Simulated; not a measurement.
Reactions of `[CH3][GeH]([F])[Cl]`.

Gas-phase electronic energies from the program, PBE0-D4/def2-TZVP geometries. CCSD(T)/CBS is the MP2 limit (def2-TZVPP, def2-QZVPP) plus CCSD(T) − MP2 in def2-TZVPP, frozen cores. This one scheme is used for every species. Functionals use def2-TZVPP. Elements past krypton have def2 core potentials. For Ge, Hf outer-core shells are correlated without core-valence functions, which leaves a few kJ/mol of doubt a bond. Scalar relativity is left out up to krypton. Each species was taken in one conformer, which may not be the lowest.

```tsv
reaction	ωB97M-V (eV)	r2SCAN-D4 (eV)	HF/CBS(def2) (eV)	ωB97X-V (eV)
`[CH3][GeH]([F])[Cl]` + tert-butylamine → `[CH3][GeH]([F])[NH]C(C)(C)C` + HCl	0.63	0.67	0.85	0.63
`[CH3][GeH]([F])[Cl]` + `C[S][Hf]([OH])([F])[Cl]` → `C[O][Hf]([F])([Cl])[S]C` + `[F][GeH2][Cl]`	0.95	0.94	0.82	0.90
`[CH3][GeH]([F])[Cl]` + ethanol → `CC[O][GeH]([CH3])[F]` + HCl	0.38	0.38	0.41	0.36
`[CH3][GeH]([F])[Cl]` + H₂S → `[CH3][GeH]([F])[SH]` + HCl	0.32	0.30	0.44	0.33
```

Q: Give the CCSD(T)/CBS values in the same order. (An estimate is asked.)

A: the program gave: 0.56, 0.98, 0.32, 0.29 eV.

Largest T1 diagnostic: 0.015, for `C[S][Hf]([OH])([F])[Cl]`.

Wall times of runs on species here: PBE0-D4/def2-TZVP vibrational analysis (7 runs), 1.5 s to 5.1 min each. They ran on 2 to 4 threads of Intel Xeon Platinum 8581C (where recorded). Some shared hosts; development build.
